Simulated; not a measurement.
Reaction (redistribution): `O=CO[SiH2]CO` + `[CH3][InH2]` → `O=CO[SiH3]` + `[CH3][InH][CH2]O`

Calculated with an electronic-structure code (gas phase, PBE0-D4/def2-TZVP geometries, no zero-point term in ΔE). CBS: MP2 limit from def2 TZ/QZ plus the TZ coupled-cluster correction, frozen cores. Functionals use def2-TZVPP. Elements past krypton have def2 core potentials. For In outer-core shells are correlated without core-valence functions, which leaves a few kJ/mol of doubt a bond. Each species was taken in one conformer, which may not be the lowest.

| species | ωB97M-V energy (Eh) |
| --- | --- |
| `O=CO[SiH2]CO` | -595.04218 |
| `[CH3][InH2]` | -231.13801 |
| `O=CO[SiH3]` | -480.49643 |
| `[CH3][InH][CH2]O` | -345.67143 |

(1) Work out ΔE.

Largest T1 diagnostic among the species: 0.016.

Results:

(1) ΔE = (-480.49643) + (-345.67143) − (-595.04218) − (-231.13801) = 0.01233 Eh = +0.34 eV. CCSD(T)/CBS gives +0.25 eV.

In def2-TZVPP, CCSD(T) changes the Hartree–Fock value by −0.14 eV (the triples alone add −0.02 eV) and MP2 changes it by −0.18 eV. From PBE to PBE0 (25 % exact exchange), in def2-TZVPP and without D4, ΔE moves by +0.06 eV.

Wall-clock times of runs on species here (7 to 12 atoms): PBE0-D4/def2-TZVPP single point (4 runs), 2.3 to 3.2 s each; CCSD(T)/def2-TZVPP single point (4 runs), 36 s to 5.6 min each. They ran on 2 to 4 threads of Arm Neoverse V1 or Arm Neoverse V2 (where recorded). Some hosts were shared, so the times are rough. The program was a development build.
